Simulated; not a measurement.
Isolated molecules relaxed with PBE0-D4/def2-TZVP; ΔE leaves out vibrations. CCSD(T)/CBS adds triple-zeta CCSD(T) − MP2 to the extrapolated MP2 energy (def2 sets, frozen cores). This one scheme is used for every species. Functionals use def2-TZVPP. B3LYP here is the variant with VWN-RPA as its local correlation; programs differ in this. def2 core potentials past Kr. For In, Te outer-core shells are correlated without core-valence functions, which leaves a few kJ/mol of doubt a bond.

Consider the formal exchange of groups at a Te–C bond: `C=C(C)[TeH]` + `C[BH][InH2]` → `[InH2][BH][TeH]` + `C=C(C)C`.

(1) Is it downhill or uphill in electronic energy at CCSD(T)/CBS, and by how much? (An estimate is asked.)

(2) What do these levels give: PBE0-D4, B3LYP-D4, ωB97X-V, ωB97M-V, B2PLYP, r2SCAN, HF/def2-TZVPP, CCSD(T)/def2-TZVPP, SCS-MP2/def2-QZVPP, HF/CBS(def2), MP2/CBS(def2), CCSD/CBS(def2)? (Estimate.)

Largest T1 diagnostic among the species: 0.016.

Answers

(1) The calculation gave: Downhill: ΔE = -0.99 eV.

(2) The program gave: PBE0-D4 -1.00, B3LYP-D4 -0.91, ωB97X-V -0.94, ωB97M-V -0.92, B2PLYP -0.96, r2SCAN -0.99, HF/def2-TZVPP -0.97, CCSD(T)/def2-TZVPP -1.00, SCS-MP2/def2-QZVPP -0.94, HF/CBS(def2) -0.96, MP2/CBS(def2) -0.97, CCSD/CBS(def2) -0.98 eV.

Wall-clock times of runs on species here (7 to 12 atoms): PBE0-D4/def2-TZVPP single point (4 runs), 1.8 to 2.9 s each; PBE0-D4/def2-TZVP vibrational analysis (3 runs), 95 s to 1.8 min each. They ran on 2 to 4 threads of Arm Neoverse V1 or Arm Neoverse V2. The hosts were shared with other jobs. The program was a development build.
